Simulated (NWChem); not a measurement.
System: AlH5SO; SMILES of its parts S.[OH][AlH2]

Here is an NWChem input.

```
start job
memory heap 200 mb stack 900 mb global 1100 mb
geometry units angstroms noautoz
  Al     0.746798    -0.883868    -0.030954
  H      1.140538    -1.144071    -1.555036
  H      1.830581    -0.794669     1.131474
  O     -0.867394    -1.280656     0.473789
  H     -1.449791    -1.831668    -0.052010
  S      0.129457     1.672292    -0.055097
  H     -1.069863     1.180590     0.340270
  H      0.533037     1.894952     1.215346
end
basis spherical
  * library 6-31g*
end
dft
  xc xwpbe 1.00 cpbe96 1.0 hfexch 1.00
  cam 0.8 cam_alpha 0.0 cam_beta 1.0
  iterations 150
  vectors input atomic output neutral.movecs
end
task dft energy
charge 1
dft
  odft
  mult 2
  vectors input atomic output cation.movecs
end
task dft energy
```

Excerpt of the output:

```
             Northwest Computational Chemistry Package (NWChem) 7.3.0
             --------------------------------------------------------

 C1  symmetry detected

                             Geometry "geometry" -> ""
                             -------------------------

 Output coordinates in angstroms (scale by  1.889725989 to convert to a.u.)

  No.       Tag          Charge          X              Y              Z
 ---- ---------------- ---------- -------------- -------------- --------------
    1 Al                  13.0000     0.68216494    -0.94435648    -0.00963928
    2 H                    1.0000     1.45930090    -1.08206029    -1.39623948
    3 H                    1.0000     1.43406305    -0.87698274     1.39174964
    4 O                    8.0000    -0.97678333    -1.45635321     0.05012690
    5 H                    1.0000    -1.37198730    -2.00042811    -0.63329201
    6 S                   16.0000    -0.07831150     1.57259476    -0.05737542
    7 H                    1.0000    -1.30285674     0.99463853    -0.00343176
    8 H                    1.0000    -0.01941351     1.73077633     1.28351583

 Effective nuclear repulsion energy (a.u.)     143.0418726397

  pbe96 is a nonlocal functional; adding pw91lda local functional.

                                 NWChem DFT Module
                                 -----------------

 Summary of "ao basis" -> "ao basis" (spherical)
 ------------------------------------------------------------------------------
       Tag                 Description            Shells   Functions and Types
 ---------------- ------------------------------  ------  ---------------------
 Al                          6-31g*                  8       18   4s3p1d
 H                           6-31g*                  2        2   2s
 O                           6-31g*                  6       14   3s2p1d
 S                           6-31g*                  8       18   4s3p1d

            General Information
            -------------------
          SCF calculation type: DFT
          Wavefunction type:  closed shell.
          No. of atoms     :     8
          No. of electrons :    42
           Alpha electrons :    21
            Beta electrons :    21
          Charge           :     0
          Spin multiplicity:     1
          Use of symmetry is: off; symmetry adaption is: off
          Maximum number of iterations: 150
          AO basis - number of functions:    60
                     number of shells:    32
          Convergence on energy requested:  1.00D-06
          Convergence on density requested:  1.00D-05
          Convergence on gradient requested:  5.00D-04

              XC Information
              --------------
                     Hartree-Fock (Exact) Exchange  1.000
                     LC-wPBE(h)Exchange Functional  1.000
            Perdew 1991 LDA Correlation Functional  1.000 local
           PerdewBurkeErnz. Correlation Functional  1.000 non-local

           Range-Separation Parameters
           ---------------------------
           Alpha           :  0.00
           Beta            :  1.00
           Gamma           :  0.80
           Short-Range HF  :     F

             Grid Information
             ----------------
          Grid used for XC integration:  medium
          Radial quadrature: Mura-Knowles
          Angular quadrature: Lebedev.
          Tag              B.-S. Rad. Rad. Pts. Rad. Cut. Ang. Pts.
          ---              ---------- --------- --------- ---------
          Al                  1.25       88           9.0       590
          H                   0.35       45          11.0       434
          O                   0.60       49          10.0       434
          S                   1.00       88          10.0       590
          Grid pruning is: on
          Number of quadrature shells:   450
          Spatial weights used:  Erf1

      Superposition of Atomic Density Guess
      -------------------------------------

 Sum of atomic energies:        -716.55984658

      Non-variational initial energy
      ------------------------------

 Total energy =    -717.140325
 1-e energy   =   -1276.115697
 2-e energy   =     415.933499
 HOMO         =      -0.338310
 LUMO         =       0.035917

   convergence    iter        energy       DeltaE   RMS-Dens  Diis-err
 ---------------- ----- ----------------- --------- --------- ---------
 d= 0,ls=0.0,diis     1   -718.5886347821 -8.62D+02  1.21D-02  7.41D-01
 d= 0,ls=0.0,diis     2   -718.6441544265 -5.55D-02  4.63D-03  3.21D-01
 d= 0,ls=0.0,diis     3   -718.6733475775 -2.92D-02  1.26D-03  8.35D-03
 d= 0,ls=0.0,diis     4   -718.6745583896 -1.21D-03  3.52D-04  1.56D-04
 d= 0,ls=0.0,diis     5   -718.6746134233 -5.50D-05  9.59D-05  7.72D-06
  Resetting Diis
 d= 0,ls=0.0,diis     6   -718.6746164005 -2.98D-06  1.99D-05  3.52D-07
 d= 0,ls=0.0,diis     7   -718.6746165290 -1.29D-07  4.00D-06  2.13D-08

         Total DFT energy =     -718.674616529025
      One electron energy =    -1279.065545519599
           Coulomb energy =      472.045965121560
    Exchange-Corr. energy =      -54.696908770733
 Nuclear repulsion energy =      143.041872639747

 Numeric. integr. density =       42.000009240649

                       DFT Final Molecular Orbital Analysis
                       ------------------------------------

 Vector   19  Occ=2.000000D+00  E=-4.870030D-01
              MO Center= -3.4D-01, -1.3D+00,  3.1D-01, r^2= 2.2D+00
   Bfn.  Coefficient  Atom+Function         Bfn.  Coefficient  Atom+Function
  ----- ------------  ---------------      ----- ------------  ---------------
    26      0.362305  4 O  py                27     -0.358614  4 O  pz
    30      0.281025  4 O  py                31     -0.275662  4 O  pz
     7     -0.168389  1 Al px                 9     -0.149259  1 Al pz
    21     -0.148279  3 H  s                 22     -0.144520  3 H  s
    25      0.108394  4 O  px                 6     -0.082898  1 Al s

[...]
```

Level: LC-wPBE (HJS exchange hole, range parameter 0.8 per bohr)/6-31G* (spherical d), vertical spin-unrestricted ions. Geometry: optimised at PBE0/def2-SVP.
